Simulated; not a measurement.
The first iterations of a band of CH$_{4}$F$_{2}$O$_{2}$Si (10 atoms, charge 0, multiplicity 1).

The calculation used UKS r2SCAN/6-31G.

```
movable images  : 7
climbing image  : yes
spring          : 5.0 eV/Å²
optimiser       : quadratic models (default)
start path      : through a guess of the saddle point
force threshold : 0.05 eV/Å
iteration limit : 60
end points      : relaxed
```

Image 0:

```xyz
10
Properties=species:S:1:pos:R:3
Si 0.021 -0.199 1.176
O 0.810 1.238 0.840
O -0.514 -0.844 -0.262
C -0.355 -0.294 -1.604
H 0.199 0.649 -1.580
F 1.016 -1.273 1.980
F -1.249 0.030 2.236
H 1.245 1.867 1.428
H -1.354 -0.138 -2.015
H 0.181 -1.036 -2.200
```

Image 8:

```xyz
10
Properties=species:S:1:pos:R:3
Si -0.214 -0.393 0.484
O 0.856 1.378 0.464
O -0.886 -1.871 -0.173
C -0.496 -0.792 -1.289
H 0.488 2.244 0.220
F 1.102 -0.792 1.473
F -1.341 0.405 1.451
H 1.556 1.418 1.142
H -1.371 -0.445 -1.837
H 0.306 -1.151 -1.934
```

| iteration | highest image above the first end (eV) | largest band force component (eV/Å) |
| --- | --- | --- |
| 1 | 4.748 | 10.363 |
| 2 | 3.849 | 4.228 |
| 3 | 3.201 | 2.717 |
| 4 | 3.403 | 1.130 |

Does the band converge within its limit, and where does its top end?

It converged. It ended after 14 iterations with the highest image 3.172 eV above the first end. Neighbouring images differ by up to 1.8 eV, so the band resolves the path poorly. A vibrational analysis at the climbing image gives one clearly imaginary mode, 965i cm⁻¹: a first-order saddle point. The orbitals were unrestricted but ended closed-shell. Limits of this set-up: no polarisation functions.

Run time: 5.5 min on 2 threads of Intel(R) Xeon(R) Platinum 8488C (Sapphire Rapids), with other jobs on the host, peak memory 0.23 GiB.
